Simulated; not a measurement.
Born–Oppenheimer molecular dynamics of CH₉ClOSi₂ (14 atoms, charge 0, multiplicity 1). It starts from a rough guess of a transition structure, not a stationary point.

Computed with UKS PBE0/STO-3G.

```
ensemble                      : NVE (velocity Verlet)
time step                     : 0.5 fs
steps asked                   : 150
starting velocities drawn for : 100 K
seed                          : 120647
```

Frames 0.5 fs apart, positions in Å, forces in eV/Å.

Velocities at 20 fs (Å/ps):

```
Si -9.88 5.46 -8.54
Cl -0.06 -0.25 6.31
O -4.62 -2.17 8.04
Si -1.55 0.06 -2.67
H -29.18 6.02 12.32
H 7.14 -22.85 -8.39
H 70.39 -6.68 19.70
C 22.89 -7.56 -4.95
H 18.14 14.34 3.84
H 13.69 10.96 -9.59
H -4.31 9.19 -0.84
H 35.16 -16.84 19.98
H 3.57 -8.79 8.01
H 6.73 -5.81 -23.20
```

```xyz
14
Properties=species:S:1:pos:R:3:forces:R:3 time_fs=20 energy_less_start_eV=-1.241 T=900
Si -0.030 1.146 0.026 -1.48 -0.80 -2.48
Cl 0.570 0.252 -2.141 -0.70 0.73 0.98
O -1.080 -0.054 0.324 -0.30 0.33 0.46
Si -2.186 -1.160 -0.273 -0.37 0.68 -0.66
H -0.093 2.452 -0.599 -0.64 0.18 0.08
H 0.449 1.363 1.354 -0.20 0.50 0.30
H 1.759 0.332 -0.586 1.41 -0.55 1.93
C 2.129 0.078 0.489 0.53 -0.14 -2.11
H -2.382 -2.114 0.759 0.16 -0.53 0.52
H -1.828 -1.811 -1.510 0.25 0.01 -0.02
H -3.470 -0.523 -0.461 0.03 0.21 -0.08
H 3.078 -0.433 0.329 0.26 -0.24 0.24
H 2.250 0.984 1.069 0.61 -0.14 0.37
H 1.383 -0.592 0.919 0.45 -0.25 0.45
14
Properties=species:S:1:pos:R:3:forces:R:3 time_fs=20.5 energy_less_start_eV=-1.361 T=977
Si -0.035 1.148 0.022 -1.47 -1.00 -2.44
Cl 0.570 0.251 -2.138 -0.69 0.78 1.08
O -1.082 -0.055 0.328 -0.26 0.40 0.43
Si -2.187 -1.160 -0.275 -0.38 0.78 -0.76
H -0.109 2.455 -0.593 -0.65 0.25 0.04
H 0.453 1.352 1.350 -0.17 0.53 0.24
H 1.795 0.328 -0.574 1.13 -0.41 1.47
C 2.140 0.075 0.486 0.93 -0.35 -1.62
H -2.373 -2.107 0.762 0.12 -0.61 0.55
H -1.821 -1.806 -1.515 0.21 0.02 0.04
H -3.472 -0.518 -0.462 0.09 0.15 -0.07
H 3.096 -0.442 0.339 0.04 -0.12 0.33
H 2.253 0.979 1.074 0.62 -0.21 0.30
H 1.387 -0.595 0.907 0.48 -0.22 0.39
14
Properties=species:S:1:pos:R:3:forces:R:3 time_fs=21 energy_less_start_eV=-1.476 T=1050
Si -0.040 1.151 0.017 -1.44 -1.16 -2.37
Cl 0.570 0.251 -2.134 -0.66 0.83 1.19
O -1.085 -0.056 0.332 -0.22 0.46 0.40
Si -2.188 -1.160 -0.276 -0.39 0.84 -0.80
H -0.126 2.459 -0.587 -0.66 0.31 0.01
H 0.456 1.343 1.347 -0.15 0.55 0.16
H 1.835 0.323 -0.558 0.79 -0.21 0.77
C 2.152 0.071 0.483 1.39 -0.61 -0.87
H -2.363 -2.102 0.766 0.08 -0.65 0.54
H -1.813 -1.800 -1.520 0.17 0.03 0.10
H -3.474 -0.513 -0.462 0.14 0.08 -0.06
H 3.114 -0.451 0.350 -0.18 0.00 0.40
H 2.257 0.974 1.079 0.61 -0.30 0.22
H 1.392 -0.599 0.897 0.51 -0.18 0.32
14
Properties=species:S:1:pos:R:3:forces:R:3 time_fs=21.5 energy_less_start_eV=-1.572 T=1111
Si -0.045 1.153 0.012 -1.40 -1.30 -2.29
Cl 0.570 0.251 -2.131 -0.63 0.88 1.30
O -1.087 -0.057 0.336 -0.18 0.52 0.38
Si -2.188 -1.159 -0.278 -0.39 0.85 -0.80
H -0.144 2.463 -0.580 -0.67 0.34 -0.02
H 0.458 1.334 1.344 -0.13 0.57 0.06
H 1.877 0.318 -0.541 0.40 0.05 -0.14
C 2.164 0.067 0.480 1.87 -0.91 0.12
H -2.353 -2.099 0.771 0.04 -0.65 0.48
H -1.805 -1.795 -1.524 0.12 0.04 0.16
H -3.476 -0.508 -0.463 0.19 0.02 -0.06
H 3.131 -0.460 0.362 -0.37 0.11 0.45
H 2.262 0.969 1.084 0.61 -0.38 0.13
H 1.399 -0.603 0.888 0.54 -0.13 0.24
14
Properties=species:S:1:pos:R:3:forces:R:3 time_fs=22 energy_less_start_eV=-1.639 T=1155
Si -0.050 1.156 0.007 -1.34 -1.41 -2.18
Cl 0.570 0.251 -2.128 -0.60 0.92 1.39
O -1.089 -0.057 0.341 -0.15 0.57 0.34
Si -2.189 -1.159 -0.279 -0.38 0.83 -0.75
H -0.164 2.469 -0.574 -0.67 0.34 -0.04
H 0.460 1.327 1.341 -0.12 0.58 -0.05
H 1.919 0.313 -0.524 -0.01 0.35 -1.22
C 2.176 0.063 0.477 2.32 -1.23 1.29
H -2.344 -2.096 0.777 0.01 -0.61 0.38
H -1.797 -1.789 -1.528 0.08 0.05 0.21
H -3.477 -0.502 -0.464 0.23 -0.04 -0.05
H 3.148 -0.468 0.375 -0.52 0.19 0.49
H 2.269 0.962 1.090 0.59 -0.46 0.04
H 1.406 -0.608 0.879 0.56 -0.08 0.15
14
Properties=species:S:1:pos:R:3:forces:R:3 time_fs=22.5 energy_less_start_eV=-1.684 T=1185
Si -0.056 1.158 0.002 -1.28 -1.48 -2.07
Cl 0.569 0.252 -2.124 -0.57 0.96 1.47
O -1.092 -0.058 0.345 -0.12 0.62 0.31
Si -2.190 -1.159 -0.281 -0.37 0.77 -0.64
H -0.186 2.475 -0.568 -0.66 0.32 -0.05
H 0.462 1.322 1.338 -0.10 0.59 -0.16
H 1.961 0.308 -0.510 -0.37 0.65 -2.29
C 2.189 0.058 0.474 2.68 -1.53 2.46
H -2.334 -2.096 0.784 -0.01 -0.53 0.24
H -1.788 -1.783 -1.532 0.04 0.05 0.25
H -3.478 -0.497 -0.465 0.25 -0.09 -0.05
H 3.163 -0.476 0.389 -0.61 0.23 0.51
H 2.277 0.954 1.097 0.57 -0.50 -0.03
H 1.415 -0.612 0.871 0.55 -0.05 0.07
14
Properties=species:S:1:pos:R:3:forces:R:3 time_fs=23 energy_less_start_eV=-1.726 T=1213
Si -0.061 1.160 -0.003 -1.21 -1.52 -1.96
Cl 0.569 0.252 -2.120 -0.54 1.00 1.52
O -1.094 -0.059 0.349 -0.09 0.66 0.28
Si -2.191 -1.158 -0.282 -0.33 0.68 -0.49
H -0.209 2.482 -0.562 -0.65 0.26 -0.06
H 0.464 1.318 1.335 -0.09 0.59 -0.27
H 2.003 0.305 -0.501 -0.62 0.89 -3.13
C 2.203 0.053 0.472 2.90 -1.76 3.39
H -2.324 -2.097 0.792 -0.04 -0.43 0.08
H -1.780 -1.777 -1.535 0.00 0.05 0.28
H -3.477 -0.492 -0.466 0.26 -0.14 -0.05
H 3.178 -0.484 0.405 -0.64 0.25 0.52
H 2.287 0.945 1.103 0.54 -0.51 -0.09
H 1.425 -0.617 0.863 0.52 -0.02 -0.01
14
Properties=species:S:1:pos:R:3:forces:R:3 time_fs=23.5 energy_less_start_eV=-1.791 T=1256
Si -0.067 1.162 -0.009 -1.15 -1.52 -1.85
Cl 0.569 0.252 -2.117 -0.52 1.03 1.56
O -1.097 -0.059 0.354 -0.06 0.69 0.25
Si -2.192 -1.158 -0.284 -0.29 0.58 -0.32
H -0.234 2.490 -0.556 -0.63 0.18 -0.05
H 0.466 1.315 1.331 -0.06 0.59 -0.37
H 2.043 0.304 -0.499 -0.74 1.01 -3.50
C 2.216 0.048 0.470 2.95 -1.84 3.83
H -2.314 -2.099 0.800 -0.07 -0.32 -0.10
H -1.771 -1.771 -1.537 -0.03 0.05 0.29
H -3.477 -0.487 -0.468 0.25 -0.17 -0.05
H 3.190 -0.491 0.422 -0.60 0.22 0.50
H 2.298 0.935 1.108 0.50 -0.48 -0.11
H 1.437 -0.622 0.854 0.45 -0.01 -0.08
14
Properties=species:S:1:pos:R:3:forces:R:3 time_fs=24 energy_less_start_eV=-1.892 T=1320
Si -0.073 1.164 -0.014 -1.10 -1.48 -1.74
Cl 0.569 0.252 -2.113 -0.51 1.06 1.57
O -1.099 -0.060 0.358 -0.04 0.72 0.21
Si -2.193 -1.157 -0.286 -0.23 0.46 -0.12
H -0.261 2.498 -0.550 -0.60 0.07 -0.05
H 0.467 1.314 1.326 -0.04 0.58 -0.45
H 2.081 0.306 -0.507 -0.72 0.96 -3.26
C 2.231 0.043 0.469 2.85 -1.74 3.65
H -2.304 -2.101 0.808 -0.10 -0.20 -0.28
H -1.762 -1.765 -1.539 -0.06 0.04 0.29
H -3.475 -0.483 -0.469 0.23 -0.20 -0.06
H 3.201 -0.498 0.440 -0.50 0.15 0.47
H 2.310 0.924 1.114 0.45 -0.41 -0.10
H 1.449 -0.627 0.846 0.35 -0.03 -0.13
14
Properties=species:S:1:pos:R:3:forces:R:3 time_fs=24.5 energy_less_start_eV=-2.019 T=1401
Si -0.079 1.166 -0.020 -1.07 -1.42 -1.65
Cl 0.568 0.253 -2.109 -0.51 1.09 1.57
O -1.102 -0.060 0.362 -0.02 0.75 0.18
Si -2.194 -1.157 -0.288 -0.15 0.35 0.08
H -0.288 2.506 -0.544 -0.56 -0.06 -0.03
H 0.468 1.314 1.321 0.00 0.58 -0.52
H 2.118 0.310 -0.521 -0.63 0.75 -2.49
C 2.246 0.037 0.469 2.65 -1.48 2.91
H -2.295 -2.104 0.815 -0.13 -0.08 -0.46
H -1.754 -1.759 -1.540 -0.09 0.02 0.28
H -3.474 -0.479 -0.471 0.20 -0.22 -0.06
H 3.211 -0.504 0.459 -0.34 0.06 0.43
H 2.324 0.911 1.119 0.40 -0.29 -0.07
H 1.463 -0.632 0.837 0.23 -0.05 -0.17
14
Properties=species:S:1:pos:R:3:forces:R:3 time_fs=25 energy_less_start_eV=-2.145 T=1481
Si -0.085 1.168 -0.026 -1.05 -1.34 -1.58
Cl 0.568 0.253 -2.105 -0.50 1.12 1.56
O -1.104 -0.060 0.367 0.00 0.77 0.15
Si -2.195 -1.156 -0.290 -0.06 0.25 0.28
H -0.317 2.514 -0.538 -0.51 -0.20 -0.02
H 0.470 1.315 1.313 0.04 0.56 -0.57
H 2.153 0.316 -0.542 -0.51 0.44 -1.40
C 2.262 0.031 0.469 2.42 -1.11 1.83
H -2.286 -2.107 0.821 -0.16 0.03 -0.61
H -1.746 -1.752 -1.540 -0.10 0.00 0.26
H -3.471 -0.475 -0.472 0.14 -0.23 -0.07
H 3.220 -0.510 0.479 -0.14 -0.06 0.38
H 2.338 0.898 1.124 0.34 -0.15 -0.01
H 1.476 -0.637 0.828 0.09 -0.09 -0.19
14
Properties=species:S:1:pos:R:3:forces:R:3 time_fs=25.5 energy_less_start_eV=-2.246 T=1546
Si -0.091 1.169 -0.032 -1.05 -1.25 -1.52
Cl 0.567 0.254 -2.101 -0.50 1.14 1.54
O -1.107 -0.061 0.371 0.01 0.78 0.12
Si -2.196 -1.156 -0.291 0.04 0.17 0.47
H -0.348 2.521 -0.533 -0.46 -0.34 -0.01
H 0.471 1.318 1.305 0.09 0.55 -0.60
H 2.187 0.322 -0.567 -0.40 0.10 -0.22
C 2.278 0.025 0.470 2.19 -0.70 0.66
H -2.277 -2.110 0.825 -0.19 0.11 -0.74
H -1.738 -1.746 -1.539 -0.12 -0.02 0.22
H -3.469 -0.472 -0.474 0.08 -0.23 -0.08
H 3.228 -0.516 0.500 0.08 -0.19 0.31
H 2.353 0.885 1.129 0.28 0.01 0.06
H 1.491 -0.642 0.818 -0.05 -0.13 -0.21
```

Of the whole run (75 fs, mean temperature of the second half 2355 K): The conserved energy stayed within 0.27 meV per atom of its start (net change 0.052 meV per atom), so the integration is sound. The kinetic energy rose, since the run started high on the potential surface and went downhill. It ends in pieces (CH4 + ClH5OSi2), so much of that is their flight and rotation, not heat. A run of 0.075 ps of so small a system gives no equilibrium averages. The orbitals were unrestricted but ended closed-shell. Limits of this set-up: minimal basis.

Time of the run: 12 min on 1 thread of Arm Neoverse V1 (shared host), peak memory 0.18 GiB.
